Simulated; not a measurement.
Calculated with an electronic-structure code (gas phase, PBE0-D4/def2-TZVP geometries, no zero-point term in ΔE). CCSD(T)/CBS is the MP2 limit (def2-TZVPP, def2-QZVPP) plus CCSD(T) − MP2 in def2-TZVPP, frozen cores. This one scheme is used for every species, atoms too. DFT in def2-TZVPP. B3LYP here is the variant with VWN-RPA as its local correlation; programs differ in this. Open shells (•) are unrestricted, without spin–orbit coupling. Spin–orbit coupling would lower the free atoms: a little for Al, C, O, S. One conformer a species, not always the lowest.

Consider the atomization: `[AlH2][O]C=S` → Al• + C• + 3 H• + O• + S•.

```csv
level,ΔE (kJ/mol)
revPBE-D4,2383.8
B3LYP-D4,2387.7
```

Task: What does CCSD(T)/CBS give? (Estimate.)

Result: the program gave: +2395.8 kJ/mol. The listed levels differ from it by -12.0, -8.1 kJ/mol.

Largest T1 diagnostic among the species: 0.018.

The D4 term adds +22.1 kJ/mol with B3LYP and +11.4 kJ/mol with PBE0; it sums over pairs of atoms, weighted by their polarisabilities, and B3LYP, whose exchange is more repulsive, gets the larger term. In def2-TZVPP, CCSD(T) changes the Hartree–Fock value by +667.2 kJ/mol (the triples alone add +52.5 kJ/mol) and MP2 changes it by +731.8 kJ/mol; breaking electron pairs costs correlation energy, which Hartree–Fock lacks. From PBE to PBE0 (25 % exact exchange), in def2-TZVPP and without D4, ΔE moves by −67.8 kJ/mol: exact exchange takes away binding that semilocal exchange gives to molecules.

For atomizations the MP2-based limit and the directly extrapolated one differ by several kJ/mol either way, and by 10 to 25 for some Ge, Se and Sn compounds, so smaller differences from it don't rank the levels.

Wall times of runs on species here (7 atoms): revPBE-D4/def2-TZVPP single point, 0.8 s; PBE-D4/def2-TZVPP single point, 0.95 s; B3LYP-D4/def2-TZVPP single point, 1.6 s; MP2/def2-QZVPP single point, 5.5 s; CCSD(T)/def2-TZVPP single point, 13 s; PBE0-D4/def2-TZVP vibrational analysis, 33 s. They ran on 2 threads of AMD EPYC 9R45. The hosts were shared, so the times are rough. The program was a development build.
